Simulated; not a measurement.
Dispersion coefficients C6 (hartree bohr^6) between ground-configuration atoms and ions, from the Casimir-Polder integral (3/pi) of alpha_A(iw) alpha_B(iw). All-electron calculation, scalar-relativistic Kohn-Sham, PBE, spin-polarised, spherical densities, finite nucleus; open shells are filled with parallel spins first (spin-orbit coupling, left out, can overturn this in heavy ions); Fermi nuclear charge, rms radius of each element as measured or else 0.836 A^(1/3) + 0.57 fm. Program: a radial shooting solver on a logarithmic mesh with Libxc functionals. Response by self-consistent Sternheimer equations with the Hartree and adiabatic LDA kernel, the relativistic mass of each level held fixed and spin-orbit coupling left out. For heavy and open-shell atoms this level of theory can miss by tens of per cent.

C6,No+,Pm2+,F3+,Cd,Fe+
No+,367.0,,,,
Pm2+,138.6,62.27,,,
F3+,14.65,7.060,0.8286,,
Cd,393.7,145.5,15.15,424.7,
Fe+,209.9,78.55,8.239,226.2,120.6

Static polarisabilities (bohr^3): No+ ([Rn] 5f14 7s1) 44.50, Pm2+ ([Xe] 4f5) 11.68, F3+ ([He] 2s2 2p2) 0.9159, Cd ([Kr] 4d10 5s2) 47.44, Fe+ ([Ar] 3d6 4s1) 24.23. The combination rule 2 Ca Cb / ((alpha_b/alpha_a) Ca + (alpha_a/alpha_b) Cb) gives 80.18 for Fe+-Pm2+, against 78.55 from the integral.

Timing: 5 timed runs behind this took 0.18 to 5.1 s of wall time each (median 0.98 s), on one thread (processor not recorded).
